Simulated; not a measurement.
Pulling on the Al1–F4 bond in AlFH2 (SMILES [F][AlH2]) (multiplicity 1 held, fragments rigid). Energies count from the point at 1.655 Å.
Geometry at that point (charge 0, multiplicity 1):
```xyz
4

Al    -0.24669    -0.47885     0.15841
H      0.47074    -1.31219     1.27881
H     -1.58944    -0.85928    -0.56046
F      0.48064     0.93295    -0.30863
```

```tsv
level	energy at R = 5.297 Å (kJ/mol)	cost
R-HF/cc-pV(D+d)Z	896.9	-
U-HF/cc-pV(D+d)Z	480.4	-
R-MP2/cc-pV(D+d)Z	788.0	-
U-MP2/cc-pV(D+d)Z	642.5	-
R-SCS-MP2/cc-pV(D+d)Z	768.8	-
U-SCS-MP2/cc-pV(D+d)Z	629.5	-
U-CCSD/cc-pV(D+d)Z	608.3	-
R-CCSD(T)/cc-pV(D+d)Z	-508.4	-
U-CCSD(T)/cc-pV(D+d)Z	613.0	-
R-CCSDT/cc-pV(D+d)Z	617.9	-
R-CCSDT(Q)/cc-pV(D+d)Z	573.8	-
CASSCF(6,4)/cc-pV(D+d)Z	533.3	-
SC-NEVPT2 on CASSCF(6,4)/cc-pV(D+d)Z	621.0	×1
FIC-NEVPT4(SD) on CASSCF(6,4)/cc-pV(D+d)Z	621.9	×1
FIC-MRCISD on CASSCF(6,4)/cc-pV(D+d)Z	604.5	-
FIC-MRCISD+Q on CASSCF(6,4)/cc-pV(D+d)Z	611.2	×1
```

The rows run from -508.4 (R-CCSD(T)/cc-pV(D+d)Z) to 896.9 kJ/mol (R-HF/cc-pV(D+d)Z). The negative R-CCSD(T) value is a failure of the method, not the bond's true energy: on a closed-shell reference the perturbative triples blow up as the bond breaks, so the curve turns over and falls below its starting point. In cc-pV(D+d)Z the value moves U-HF 480.4, U-MP2 642.5, U-CCSD 608.3, U-CCSD(T) 613.0, a shift of 132.5 from U-HF to U-CCSD(T).

R- and RO- levels are restricted; in cc, def2 and unpolarised 6-31G sets they are followed outwards from rest. U- levels take the lowest unrestricted solution at each point, which mixes spins at long bonds. Active spaces are followed from a long bond inwards. Curves can end on different states.

Correlated levels freeze the cores.

Doubts at one or more of the structures used: a restricted determinant that unrestricted orbitals would lower (R-HF/cc-pV(D+d)Z, R-MP2/cc-pV(D+d)Z, R-SCS-MP2/cc-pV(D+d)Z, R-CCSD(T)/cc-pV(D+d)Z, R-CCSDT/cc-pV(D+d)Z, R-CCSDT(Q)/cc-pV(D+d)Z); a spin-contaminated determinant (U-HF/cc-pV(D+d)Z, U-MP2/cc-pV(D+d)Z, U-SCS-MP2/cc-pV(D+d)Z, U-CCSD/cc-pV(D+d)Z, U-CCSD(T)/cc-pV(D+d)Z); other coupled-cluster roots lie near (R-CCSD(T)/cc-pV(D+d)Z, R-CCSDT/cc-pV(D+d)Z, R-CCSDT(Q)/cc-pV(D+d)Z); T1 above 0.05 (R-CCSD(T)/cc-pV(D+d)Z, R-CCSDT/cc-pV(D+d)Z, R-CCSDT(Q)/cc-pV(D+d)Z); active orbitals that take no part (CASSCF(6,4)/cc-pV(D+d)Z, SC-NEVPT2 on CASSCF(6,4)/cc-pV(D+d)Z, FIC-NEVPT4(SD) on CASSCF(6,4)/cc-pV(D+d)Z, FIC-MRCISD on CASSCF(6,4)/cc-pV(D+d)Z, FIC-MRCISD+Q on CASSCF(6,4)/cc-pV(D+d)Z).

Run with an electronic-structure code (Gaussian basis) for Hartree–Fock, density functionals and correlated methods. Each number belongs to the level named beside it.

Costs are rough ratios of core time to FIC-NEVPT4(SD) on CASSCF(6,4)/cc-pV(D+d)Z (about 1.7 s over the structures, on one shared machine); a dash marks a level with no comparable run of its own.

The program is an electronic-structure code.
